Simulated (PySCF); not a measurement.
C5H6O2. Atoms are numbered in the order given.

```xyz
13

C     -0.3318    -2.6278     0.0000
C      0.6395    -1.4854     0.0000
C      0.2775    -0.1979     0.0000
O     -1.0154     0.2761     0.0000
C     -0.9306     1.6525     0.0000
C      0.3563     2.0092     0.0000
O      1.1393     0.8756     0.0000
H     -0.2009    -3.2745     0.8858
H     -0.2009    -3.2745    -0.8858
H     -1.3712    -2.2687     0.0000
H      1.7135    -1.6811     0.0000
H     -1.8596     2.2130     0.0000
H      0.8624     2.9690     0.0000
```
Charge 0, spin multiplicity 1.

Geometry optimised at B3LYP-D3(BJ)/def2-SVP.

Computed with PySCF with PBE0/def2-TZVP.

ESP charges are fitted to the potential on shells at 1.4 to 2.0 van der Waals radii. Atomic charges (e):

```
atom    IAO  ESP fit  Mulliken  meta-Löwdin
----  -----  -------  --------  -----------
C1    -0.42    -0.25     -0.34        -0.33
C2    -0.29      ___     -0.25        -0.26
C3     0.37      ___      0.31         0.36
O4    -0.30    -0.04     -0.22        -0.30
C5    -0.02    -0.39     -0.05         0.01
C6    -0.02     0.06     -0.04         0.01
O7    -0.30    -0.29     -0.22        -0.29
H8     0.15     0.11      0.12         0.12
H9     0.15     0.11      0.12         0.12
H10    0.15     0.06      0.14         0.12
H11    0.16      ___      0.13         0.13
H12    0.19      ___      0.16         0.16
H13    0.19      ___      0.16         0.16
```

Q: Some entries are withheld; supply them. (An estimate is asked for; the answer gives what the named calculation found.)

A: 
- C2, ESP fit: -0.46
- C3, ESP fit: 0.45
- H11, ESP fit: 0.20
- H12, ESP fit: 0.26
- H13, ESP fit: 0.17

Q: Give the Mayer and Wiberg (Löwdin basis) orders of the bonds. (The exact figures need the calculation; the answer reports its results.)

A: 
```tsv
bond	Mayer	Wiberg
C1–C2	0.98	1.31
C2–C3	1.77	1.93
C3–O4	1.06	1.46
O4–C5	1.04	1.48
C5–C6	1.85	2.02
C3–O7	1.06	1.47
C6–O7	1.04	1.48
C1–H8	0.97	0.90
C1–H9	0.97	0.90
C1–H10	0.97	0.90
C2–H11	0.95	0.82
C5–H12	0.96	0.87
C6–H13	0.96	0.87
```
